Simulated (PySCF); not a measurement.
Isomers of C6H13N, one GFN2-xTB conformer each. Single-point energies are computed at PBE0/pcSseg-1 (PySCF, gas phase, no added dispersion term), electronic only.

Question: Rank them by PBE0/pcSseg-1 energy, lowest first (kJ/mol).
A. `[CH2:1]=[CH:2][N:3]([CH3:4])[CH2:5][CH2:6][CH3:7]` with C1–C2–N3–C4 7°, C2–N3–C5–C6 -80°, N3–C5–C6–C7 179°
B. `[CH3:1][NH:2][CH2:3][CH:4]1[CH2:5][CH2:6][CH2:7]1` with C1–N2–C3–C4 180°, N2–C3–C4–C5 -179°, C3–C4–C5–C6 -131°, C4–C5–C6–C7 11°, C5–C6–C7–C4 -11°, C3–C4–C7–C6 130°
C. `[CH3:1][C:2]1([CH3:3])[CH2:4][CH2:5][CH2:6][NH:7]1` with C1–C2–C4–C5 -106°, C2–C4–C5–C6 -32°, C4–C5–C6–N7 41°, C5–C6–N7–C2 -36°
D. `[CH3:1][CH2:2][CH2:3]/[C:4]([CH3:5])=[N:6]\[CH3:7]` with C1–C2–C3–C4 -179°, C2–C3–C4–C5 89°

Answer: C (0.0), D (48.8), A (80.1), B (100.4).

As drawn, the highest has a four-membered ring, which the lowest lacks. GFN2-xTB itself gives, in the same order: 0.0, 64.1, 90.4, 86.3. Both levels put the same isomer lowest; measured from each level's own lowest isomer, the values differ by up to 15.3 kJ/mol (CCC/C(C)=N\C: 64.1 against 48.8).

Q: Which frontier levels, dipoles and rotational constants go with these structures?

A: 
| SMILES | HOMO (eV, PBE0/pcSseg-1) | LUMO (eV) | dipole (D) | A, B, C (MHz) |
| --- | --- | --- | --- | --- |
| CC1(C)CCCN1 | -6.09 | 1.32 | 1.03 | 3949, 2263, 2136 |
| CCC/C(C)=N\C | -6.53 | 0.32 | 2.06 | 3556, 1657, 1236 |
| C=CN(C)CCC | -5.49 | 1.27 | 1.73 | 5183, 1372, 1226 |
| CNCC1CCC1 | -6.29 | 1.51 | 0.87 | 7605, 1268, 1168 |

Time and hardware: 4 timed runs behind this (PBE0/pcSseg-1 NMR shielding; inputs of 20 atoms) took 22 to 44 s of wall time each, on one thread of Arm Neoverse V2 (where recorded). Some hosts were shared with other jobs, which can slow a run.
